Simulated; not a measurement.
Harmonic frequencies (cm⁻¹) at PBE0-D4/def2-TZVP from the program: 16, 42, 42, 194, 194, 203, 236, 236, 494, 714, 714, 735, 794, 794, 950, 950, 957, 1076, 2243, 2250, 2251.

Each molecule was computed in one conformer, which needn't be the lowest.

Which molecule is it?
A. `C[O][Ti]([F])([F])[F]`
B. `C[S][Ti]([F])([F])[Cl]`
C. `[F][Ti]([F])([F])[O][SiH3]`
D. `[OH][Ti]([SH])([SH])[SH]`

C.

Wall-clock times of runs on species here: PBE0-D4/def2-TZVP vibrational analysis (4 runs), 42 s to 3.3 min each. They ran on 3 to 4 threads of various AMD EPYC and Arm Neoverse processors (where recorded), plus one NVIDIA H100 GPU for one of the runs. Some shared hosts and GPUs; development build.
